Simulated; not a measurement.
Values are calculated unless marked as measured or tabulated.
Excited configurations of Ac LXXXVIII: one electron is placed in a higher orbital outside 1s1. The ground configuration is [He]. Code: a radial shooting solver on a logarithmic mesh with Libxc functionals. Model: scalar-relativistic Kohn-Sham, r2SCAN, spin-polarised, spherical densities, finite nucleus; open shells are filled with parallel spins first (spin-orbit coupling, left out, can overturn this in heavy ions); meta-GGA in the generalised Kohn-Sham scheme; Fermi nuclear charge, rms radius 5.6697 fm. Excitation = E - E(ground); binding = E(ion) - E, where the ion is the core of charge +88; n* = 88/sqrt(2 binding) in atomic units. These energies are relativistic, and a one-electron ion of charge +88 with no core already has n* below n in this formula (scalar-relativistic equation, point nucleus: 2p 1.940, 3s 2.822, 4d 3.956, 4f 3.980, 5d 4.948, 6s 5.793, 6d 5.942, 6f 5.967, 7p 6.883). The quantum defect is therefore taken as that value minus n*, so that it holds no relativistic shift of the bare ion.

outer orbital  excitation (eV)  binding (eV)     n*  quantum defect  eigenvalue (eV)  <r> (bohr)
2p                       92472         28020  1.939           0.001           -27846     0.05212
3s                      107176       13315.3  2.813           0.009         -13256.1      0.1343
4d                      113767        6724.5  3.958          -0.003          -6689.0      0.2321
4f                      113853        6638.4  3.984          -0.004          -6593.5      0.2014
5d                      116192        4299.2  4.951          -0.003          -4278.5      0.3827
6s                      117339        3152.1  5.782           0.012          -3137.1      0.5696
6d                      117511        2980.6  5.945          -0.003          -2967.1      0.5674
6f                      117536        2956.0  5.970          -0.004          -2940.4      0.5383
7p                      118264        2227.5  6.878           0.005          -2217.2      0.7946

The Delta-SCF ionisation energy is 120492 eV (NIST Atomic Spectra Database: 119946 eV, theoretical). Self-interaction in the functional shifts the binding energies and quantum defects, so they are the method's values and not measured ones.

Run times: 11 timed runs behind this needed 0.01 to 0.03 s of wall time each (median 0.02 s), on one thread (processor not recorded).
